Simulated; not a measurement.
Reactions of C₃H₆N₂O (`CN1CN=C1O`).

Program: an electronic-structure code. Geometries: PBE0-D4/def2-TZVP. ΔE: electronic, gas phase. CCSD(T)/CBS is the MP2 limit (def2-TZVPP, def2-QZVPP) plus CCSD(T) − MP2 in def2-TZVPP, frozen cores. This one scheme is used for every species, atoms too. Functionals use def2-TZVPP. No spin–orbit coupling; open shells (•) take unrestricted orbitals. Spin–orbit coupling would lower the free atoms: a little for C, O. def2 core potentials past Kr. For Cd outer-core shells are correlated without core-valence functions, so the limit isn't a true one: a few kJ/mol of doubt a bond, and 10 to 20 or more in all where bonds break to atoms. Each species was taken in one conformer, which may not be the lowest.

| reaction | B2PLYP (kJ/mol) | MP2/CBS(def2) (kJ/mol) | CCSD(T)/CBS(def2) (kJ/mol) |
| --- | --- | --- | --- |
| `CN1CN=C1O` → `CN=C(O)C=N` | -51 | -37 | -47 |
| `CN1CN=C1O` → `[CH2]` (triplet) + `OC1=NCN1` | 409 | 430 | 417 |
| `CN1CN=C1O` → `N/C=C(\N)C=O` | -89 | -73 | -74 |
| `CN1CN=C1O` → `C=NC(=N)OC` | -31 | -9 | -24 |
| `CN1CN=C1O` + H₂ → `CN1C=NC1` + H₂O | -30 | -35 | -37 |
| `CN1CN=C1O` → 3 C• + 6 H• + 2 N• + O• | 4796 | 4953 | 4828 |
| `CN1CN=C1O` + `[F][Cd][SH]` → `C[S][Cd][F]` + `OC1=NCN1` | 6 | 4 | 6 |
| `CN1CN=C1O` + BH₃ → `BC1=NCN1C` + H₂O | -33 | -44 | -42 |

Largest T1 diagnostic: 0.016, for `N/C=C(\N)C=O`.

Wall-clock times of runs on species here (2 to 13 atoms): PBE0-D4/def2-TZVPP single point (13 runs), 0.05 to 3.7 s each; CCSD(T)/def2-TZVPP single point (13 runs), 0.1 s to 5.8 min each. They ran on 2 to 4 threads of various AMD EPYC and Arm Neoverse processors (where recorded). Some hosts were shared with other jobs. The program was a development build.
